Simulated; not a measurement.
The numbers below are computed, except where a source is named.
Neutral livermorium, 116 electrons, occupied as [Rn] 5f14 6d9 7s2 7p4 7d1 (a chosen configuration; the ground configuration is not known). Code: a radial shooting solver on a logarithmic mesh with Libxc functionals. Model: Dirac Kohn-Sham, BLYP, spin-unpolarised, spherical densities, finite nucleus; open shells fill j = l - 1/2 first; Fermi nuclear charge, rms radius 6.12 fm (estimated from 0.836 A^(1/3) + 0.57 fm).

Spin-orbit splittings of the eigenvalues, e(l+1/2) - e(l-1/2), with zeta = 2 splitting/(2l+1) and mean radii in bohr:

shell  occ.  splitting (eV)  zeta (eV)  <r> j=l-1/2  <r> j=l+1/2
2p        6           13320       8881      0.02864      0.04280
3p        6            3241       2161      0.09192       0.1172
3d       10           526.6      210.6      0.09963       0.1063
4p        6           934.5      623.0       0.2096       0.2552
4d       10           144.5      57.80       0.2462       0.2579
4f       14           43.02      12.29       0.2368       0.2423
5p        6           274.8      183.2       0.4270       0.5146
5d       10           37.82      15.13       0.5396       0.5646
5f       14           8.538      2.439       0.6343       0.6491
6p        6           63.10      42.07       0.8891        1.103
6d        9           5.773      2.309        1.342        1.429
7p        4           7.599      5.066        2.236        3.050
7d        1         0.08340    0.03336        7.813        8.641

Timing: the calculation behind this took 0.23 s (wall time) on one thread of Arm Neoverse V2. The host was shared with other jobs, which can slow a run.
